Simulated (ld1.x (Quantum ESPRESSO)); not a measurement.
# Logarithmic derivatives: magnesium (Mg), ultrasoft

magnesium, ultrasoft, made with ld1.x (Quantum ESPRESSO) 7.5 (PBE, scalar-relativistic). Core [He], reference 2s2 2p6 3s0 3p0 (charge +2). Waves: 2s (bound): rcut 0.95, rcutus 1.10 bohr; 3s (bound, empty): rcut 0.95, rcutus 1.10 bohr; 2p (bound): rcut 1.00, rcutus 1.40 bohr; 3p (bound, empty): rcut 1.00, rcutus 1.40 bohr. Local part: all-electron potential smoothed inside 0.90 bohr (lloc = -2). Core correction: none. Augmentation charge: PSQ, radius 0.75 bohr.

The phase is arctan(r·u′/u) with u = r·R(r), unwrapped; energies in Ry, scanned from -9 to 5 Ry. A pole is an energy at which the radial function vanishes at the test radius. The pseudo phase is shifted by a multiple of π to meet the all-electron one at the reference energy, and phase errors are pseudo minus all-electron; the curves can meet again beyond the range given. Levels narrower than the energy grid can be missing from the lists of poles.

```json
{"channel": "s", "radius (bohr)": "1.54", "reference energy (Ry)": "-1.35", "poles, all-electron": "-7.02", "poles, pseudo": "-7.02", "unbroken range about the reference energy with phases within 0.05 rad": "the whole range", "phase error 1 Ry above the reference energy (rad)": "-0.000"}
{"channel": "p", "radius (bohr)": "1.54", "reference energy (Ry)": "-0.95", "poles, all-electron": "-4.52", "poles, pseudo": "-4.52", "unbroken range about the reference energy with phases within 0.05 rad": "the whole range", "phase error 1 Ry above the reference energy (rad)": "-0.001"}
```

Phases in the p channel:

| E (Ry) | all-electron | pseudo |
| --- | --- | --- |
| -9.00 | 1.308 | 1.308 |
| -8.76 | 1.302 | 1.301 |
| -8.52 | 1.295 | 1.294 |
| -8.28 | 1.288 | 1.287 |
| -8.04 | 1.279 | 1.278 |
| -7.80 | 1.270 | 1.269 |
| -7.56 | 1.259 | 1.258 |
| -7.32 | 1.246 | 1.245 |
| -7.08 | 1.231 | 1.230 |
| -6.84 | 1.213 | 1.212 |
| -6.60 | 1.190 | 1.189 |
| -6.36 | 1.159 | 1.158 |
| -6.12 | 1.116 | 1.115 |
| -5.88 | 1.048 | 1.047 |
| -5.64 | 0.924 | 0.923 |
| -5.40 | 0.632 | 0.630 |
| -5.16 | -0.245 | -0.247 |
| -4.92 | -1.165 | -1.165 |
| -4.68 | -1.476 | -1.476 |
| -4.44 | -1.607 | -1.607 |
| -4.20 | -1.679 | -1.680 |
| -3.96 | -1.728 | -1.728 |
| -3.72 | -1.764 | -1.764 |
| -3.48 | -1.793 | -1.793 |
| -3.24 | -1.818 | -1.818 |
| -3.00 | -1.841 | -1.841 |
| -2.76 | -1.863 | -1.863 |
| -2.52 | -1.885 | -1.885 |
| -2.28 | -1.907 | -1.907 |
| -2.04 | -1.930 | -1.930 |
| -1.80 | -1.954 | -1.954 |
| -1.56 | -1.980 | -1.980 |
| -1.32 | -2.009 | -2.009 |
| -1.08 | -2.041 | -2.041 |
| -0.84 | -2.077 | -2.077 |
| -0.60 | -2.118 | -2.118 |
| -0.36 | -2.166 | -2.166 |
| -0.12 | -2.222 | -2.222 |
| 0.12 | -2.288 | -2.289 |
| 0.36 | -2.369 | -2.370 |
| 0.60 | -2.466 | -2.468 |
| 0.84 | -2.585 | -2.588 |
| 1.08 | -2.728 | -2.735 |
| 1.32 | -2.898 | -2.908 |
| 1.56 | -3.091 | -3.105 |
| 1.80 | -3.296 | -3.313 |
| 2.04 | -3.497 | -3.516 |
| 2.28 | -3.680 | -3.700 |
| 2.52 | -3.837 | -3.857 |
| 2.76 | -3.968 | -3.988 |
| 3.00 | -4.076 | -4.094 |
| 3.24 | -4.164 | -4.181 |
| 3.48 | -4.236 | -4.253 |
| 3.72 | -4.297 | -4.313 |
| 3.96 | -4.348 | -4.363 |
| 4.20 | -4.391 | -4.405 |
| 4.44 | -4.428 | -4.442 |
| 4.68 | -4.460 | -4.474 |
| 4.92 | -4.489 | -4.502 |

The calculation behind this took 2.1 s on one thread (processor not recorded).
